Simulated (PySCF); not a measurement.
C2H9BN (charge +1).
Z-matrix (Å and degrees, PBE0-D3(BJ)/def2-SVP geometry), rows numbered from 1:
```
C 
B   1  1.5408
C   2  1.5400  1  128.99
N   2  1.5781  1  115.10  3   177.49
H   1  1.1104  2  106.51  3   -90.77
H   1  1.0987  2  112.67  3    24.86
H   1  1.1014  2  115.52  3   151.76
H   3  1.1090  2  106.78  1    67.68
H   3  1.1021  2  110.81  1   -45.23
H   3  1.0993  2  117.20  1  -171.73
H   4  1.0272  2  113.72  1   -24.92
H   4  1.0308  2  108.25  1    92.89
H   4  1.0272  2  113.29  1  -149.77
```

All values: PBE0/def2-SVPD (PySCF, non-relativistic), on one gas-phase PBE0-D3(BJ)/def2-SVP geometry that isn't relaxed in the solvent. The solvent is an IEF-PCM continuum (Bondi radii, 1.10 Å for H, scaled by 1.2), and excitations are vertical TDDFT with non-equilibrium linear response and a frozen core. The model holds no explicit solvent molecules, cavitation or dispersion.

Gas-phase singlets (H = HOMO, L = LUMO):

```json
{"state": "S1", "E (eV)": "6.564", "λ (nm)": "189", "f": "0.001", "leading configuration": "H→L 98%"}
{"state": "S2", "E (eV)": "7.450", "λ (nm)": "166", "f": "0.012", "leading configuration": "H-1→L 98%"}
{"state": "S3", "E (eV)": "8.053", "λ (nm)": "154", "f": "0.010", "leading configuration": "H-3→L 80%"}
{"state": "S4", "E (eV)": "8.349", "λ (nm)": "149", "f": "0.197", "leading configuration": "H-2→L 68%"}
{"state": "S5", "E (eV)": "8.439", "λ (nm)": "147", "f": "0.003", "leading configuration": "H→L+1 86%"}
```

Question: Give the list for benzene (ε = 2.271), n² = 2.25.

Answer: 
```json
{"state": "S1", "E (eV)": "6.676", "λ (nm)": "186", "f": "0.001", "leading configuration": "H→L 98%", "change by rank (eV)": "+0.112"}
{"state": "S2", "E (eV)": "7.505", "λ (nm)": "165", "f": "0.016", "leading configuration": "H-1→L 98%", "change by rank (eV)": "+0.055"}
{"state": "S3", "E (eV)": "8.196", "λ (nm)": "151", "f": "0.017", "leading configuration": "H-3→L 79%", "change by rank (eV)": "+0.143"}
{"state": "S4", "E (eV)": "8.415", "λ (nm)": "147", "f": "0.262", "leading configuration": "H-2→L 75%", "change by rank (eV)": "+0.066"}
{"state": "S5", "E (eV)": "8.654", "λ (nm)": "143", "f": "0.003", "leading configuration": "H→L+1 95%", "change by rank (eV)": "+0.215"}
```

Question: How does the list change in acetonitrile (ε = 35.69)?

Answer: 
| state | E (eV) | λ (nm) | f | leading configuration | change by rank (eV) |
| --- | --- | --- | --- | --- | --- |
| S1 | 6.813 | 182 | 0.001 | H→L 98% | +0.249 |
| S2 | 7.579 | 164 | 0.014 | H-1→L 98% | +0.129 |
| S3 | 8.377 | 148 | 0.007 | H-3→L 90% | +0.324 |
| S4 | 8.606 | 144 | 0.264 | H-2→L 86% | +0.257 |
| S5 | 8.865 | 140 | 0.009 | H→L+1 96% | +0.426 |

Question: The ground-state energy changes by -2.838 eV from gas to acetonitrile. By how much does the total energy of gas-phase S1 change?

Answer: E(S1) = E(S0) + excitation energy, so it changes by -2.838 + 0.249 = -2.589 eV: it is lowered less than the ground state, which is what a blue shift means. This is the vertical state, with the slow part of the continuum still set for S0.

Question: How do the frontier levels move from gas to acetonitrile?

Answer: 
```csv
orbital,gas (eV),solvent (eV),change (eV),"Löwdin shares, gas","Löwdin shares, solvent"
LUMO+2,-3.04,1.47,+4.51,"H13 31 %, N4 20 %, H11 13 %, B2 9 %","N4 11 %, H12 10 %, C1 10 %, H13 9 %"
LUMO+1,-4.92,0.01,+4.93,"B2 26 %, N4 17 %, H12 16 %, H11 13 %","B2 42 %, H12 9 %, N4 8 %, H11 7 %"
LUMO,-6.01,-1.25,+4.76,"B2 46 %, N4 12 %, C3 12 %, C1 12 %","B2 46 %, C3 13 %, C1 12 %, N4 11 %"
HOMO,-14.51,-10.02,+4.49,"C1 26 %, C3 25 %, B2 25 %, H10 7 %","C1 26 %, B2 25 %, C3 25 %, H10 6 %"
HOMO-1,-15.10,-10.52,+4.58,"C3 23 %, C1 21 %, B2 13 %, N4 11 %","C3 22 %, C1 20 %, B2 15 %, N4 14 %"
HOMO-2,-15.50,-11.12,+4.38,"C3 28 %, C1 23 %, H8 11 %, H9 10 %","C3 27 %, C1 24 %, H8 11 %, H5 11 %"
HOMO-3,-15.71,-11.26,+4.45,"C1 27 %, C3 23 %, H6 11 %, H7 8 %","C1 27 %, C3 23 %, H6 12 %, H10 8 %"
```

The HOMO–LUMO gap goes from 8.50 to 8.77 eV. Rows go by rank; for LUMO+1 and LUMO+2 the atom shares or the degeneracy differ between the runs, so the row needn't follow one orbital.

Run times: 3 timed runs behind this (TDDFT PBE0/def2-SVPD; inputs of 13 atoms) needed 27 to 69 s of wall time each, on one thread (processor not recorded).
